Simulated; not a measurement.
All-electron atom: Bh X in [Rn] 5f12 (the NIST ground configuration). All-electron calculation, Dirac Kohn-Sham, exchange-only PBE, spin-unpolarised, spherical densities, finite nucleus; open shells fill j = l - 1/2 first; Fermi nuclear charge, rms radius 5.97 fm (estimated from 0.836 A^(1/3) + 0.57 fm). Program: a radial shooting solver on a logarithmic mesh with Libxc functionals.

Normalised radial functions P(r) = r R(r) (large component), r in bohr:

```
   r/bohr * 5d5/2 (the largest magnitude, 1.36, reaches the edge; | marks zero)
0.0007237                             *
 0.001115                             *
 0.001703                             *
 0.002624                             *
 0.004042                             *
 0.006225                             *
 0.009513                             *
  0.01465                             |*
  0.02257                             |  *
  0.03477                             |     *
  0.05312                             |         *
  0.08183                             |           *
    0.126                             |*
   0.1942              *              |
   0.2967                    *        |
    0.457                             |                   *
   0.7039                             |                          *
    1.084                             |         *
    1.657                             |*
    2.552                             *
    3.931                             *
```

5d5/2: eigenvalue -329.57 eV, 2 radial nodes at r = 0.130, 0.342 bohr, <r> = 0.655 bohr, 90 % of the charge inside 0.945 bohr.

Run time: the calculation behind this took 0.17 s of wall time on one thread (processor not recorded).
